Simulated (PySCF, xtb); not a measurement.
Al(H)2(Me)(SH2) (CH₇AlS), SMILES S.[CH3][AlH2] (of its parts, which are bonded in the computed structure), neutral, multiplicity 1.

Harmonic wavenumbers (cm⁻¹) from GFN2-xTB (xtb 6.7.1) at its own minimum, in rising order: 55, 94, 136, 236, 259, 304, 325, 453, 467, 587, 589, 692, 771, 1129, 1339, 1461, 1476, 1718, 1722, 2418, 2422, 2883, 2888, 2919.

**Question.** What does B3LYP-D3(BJ)/def2-SVP (PySCF) give at its own minimum? (Estimate from the structure and the level; the computed values follow.)

**Answer.** 92, 117, 125, 198, 290, 405, 409, 564, 572, 624, 723, 746, 786, 1186, 1217, 1432, 1436, 1880, 1887, 2666, 2685, 3003, 3082, 3090. Paired by order, the mean absolute difference is 98 cm⁻¹ and the zero-point energies are 39.1 and 41.8 kcal/mol.
